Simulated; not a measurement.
Ce33+, configuration [Ar] 3d7.

All-electron calculation, scalar-relativistic Kohn-Sham, BLYP, spin-polarised, spherical densities, finite nucleus; open shells are filled with parallel spins first (spin-orbit coupling, left out, can overturn this in heavy ions); Fermi nuclear charge, rms radius 4.8771 fm. Program: a radial shooting solver on a logarithmic mesh with Libxc functionals.

Energy parts (eV):
part                      energy
total                 -222159.94
kinetic                236437.93
electron-nucleus      -500604.47
Hartree                 46399.99
exchange-correlation    -4393.39

Orbitals (lengths in bohr, moments of r in powers of bohr; r(max) is where P^2 peaks):
| orbital | occ. | eigenvalue (eV) | r(max) | <r^4> |
|---|---|---|---|---|
| 1s up | 1 | -41703.86 | 0.01574 | 1.774e-06 |
| 1s down | 1 | -41703.75 | 0.01574 | 1.774e-06 |
| 2s up | 1 | -7848.005 | 0.08892 | 0.0002870 |
| 2s down | 1 | -7838.217 | 0.08887 | 0.0002862 |
| 2p up | 3 | -7182.122 | 0.07153 | 0.0002091 |
| 2p down | 3 | -7174.603 | 0.07148 | 0.0002083 |
| 3s up | 1 | -2645.455 | 0.2489 | 0.009957 |
| 3s down | 1 | -2634.460 | 0.2491 | 0.01002 |
| 3p up | 3 | -2434.342 | 0.2422 | 0.009939 |
| 3p down | 3 | -2423.079 | 0.2424 | 0.01002 |
| 3d up | 5 | -2155.153 | 0.1963 | 0.007356 |
| 3d down | 2 | -2141.423 | 0.1967 | 0.007453 |
| 4s up | 0 | -1295.836 | 0.5282 | 0.1443 |
| 4s down | 0 | -1291.922 | 0.5294 | 0.1459 |
| 4p up | 0 | -1214.621 | 0.5364 | 0.1574 |
| 4p down | 0 | -1210.776 | 0.5378 | 0.1593 |

The highest occupied level is 3d down at -2141.4 eV. The electron density at the nucleus is 3.967e+05 e/bohr^3 (large components only). Spin moment in Bohr magnetons: 3. The spin density at the nucleus is -14.73 e/bohr^3 (1s -2.11, 2s -38.82, 3s 26.20).

The run behind this took 0.19 s of wall time on one thread (processor not recorded).
